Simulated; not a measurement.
Results of a calculation; reference values are marked as such.
Species: Md2+. Configuration: [Hg] 5f13 6p4 7p2 (not the ground configuration).

Code: a radial shooting solver on a logarithmic mesh with Libxc functionals. Model: Dirac Kohn-Sham, PBE, spin-unpolarised, spherical densities, finite nucleus; open shells are shared between the two j in proportion to 2j + 1; Fermi nuclear charge, rms radius 5.89 fm (estimated from 0.836 A^(1/3) + 0.57 fm).

Energy parts (Ry):
total: -71615.7014
kinetic: 92836.7160
electron-nucleus: -189483.3035
Hartree: 26172.9497
exchange-correlation: -1142.0636

Orbitals (lengths in bohr, moments of r in powers of bohr; <r^-3> diverges for s and p1/2):
| orbital | occ. | eigenvalue (Ry) | <r^4> | <r^-3> | <r> | <1/r> |
|---|---|---|---|---|---|---|
| 1s1/2 | 2 | -10715.52 | 1.174e-07 | - | 0.01181 | 146.4 |
| 2s1/2 | 2 | -2077.615 | 0.00001510 | - | 0.04866 | 37.89 |
| 2p1/2 | 2 | -2013.453 | 8.324e-06 | - | 0.03877 | 37.99 |
| 2p3/2 | 4 | -1560.815 | 0.00001881 | 49880 | 0.05031 | 25.42 |
| 3s1/2 | 2 | -540.8408 | 0.0005365 | - | 0.1274 | 13.61 |
| 3p1/2 | 2 | -510.6902 | 0.0004450 | - | 0.1188 | 13.55 |
| 3p3/2 | 4 | -403.8782 | 0.0008031 | 12900 | 0.1394 | 10.21 |
| 3d3/2 | 4 | -356.4201 | 0.0004956 | 2318 | 0.1196 | 10.11 |
| 3d5/2 | 6 | -336.0582 | 0.0005823 | 1679 | 0.1255 | 9.509 |
| 4s1/2 | 2 | -146.2396 | 0.01041 | - | 0.2746 | 5.839 |
| 4p1/2 | 2 | -132.0946 | 0.01031 | - | 0.2712 | 5.736 |
| 4p3/2 | 4 | -102.9720 | 0.01735 | 3585 | 0.3103 | 4.593 |
| 4d3/2 | 4 | -80.65571 | 0.01725 | 616.8 | 0.3037 | 4.421 |
| 4d5/2 | 6 | -75.51514 | 0.01976 | 433.0 | 0.3148 | 4.209 |
| 4f5/2 | 6 | -46.10405 | 0.01815 | 112.9 | 0.2971 | 3.973 |
| 4f7/2 | 8 | -44.66770 | 0.01936 | 104.2 | 0.3024 | 3.894 |
| 5s1/2 | 2 | -35.14476 | 0.1683 | - | 0.5570 | 2.655 |
| 5p1/2 | 2 | -29.25059 | 0.1931 | - | 0.5728 | 2.544 |
| 5p3/2 | 4 | -21.65607 | 0.3304 | 927.6 | 0.6550 | 2.103 |
| 5d3/2 | 4 | -13.03378 | 0.5045 | 137.2 | 0.7145 | 1.884 |
| 5d5/2 | 6 | -11.91610 | 0.5898 | 94.25 | 0.7425 | 1.797 |
| 5f5/2 | 5.57143 | -2.46061 | 3.170 | 13.61 | 1.023 | 1.296 |
| 5f7/2 | 7.42857 | -2.29616 | 3.644 | 12.16 | 1.054 | 1.257 |
| 6s1/2 | 2 | -6.49421 | 3.922 | - | 1.218 | 1.109 |
| 6p1/2 | 1.33333 | -4.70045 | 5.997 | - | 1.342 | 0.9938 |
| 6p3/2 | 2.66667 | -3.46328 | 11.79 | 142.3 | 1.586 | 0.8129 |
| 7p1/2 | 0.666667 | -1.16015 | 241.7 | - | 3.424 | 0.3672 |
| 7p3/2 | 1.33333 | -0.98634 | 397.0 | 21.53 | 3.895 | 0.3204 |

The highest occupied level is 7p3/2 at -13.420 eV. The electron density at the nucleus is 1.328e+07 e/bohr^3. Summed over all electrons, <r^2> = 74.81 bohr^2, which gives a Langevin (diamagnetic) susceptibility term of -59.2 x 10^-6 cm^3/mol.

The calculation behind this took 0.28 s on one thread (processor not recorded).
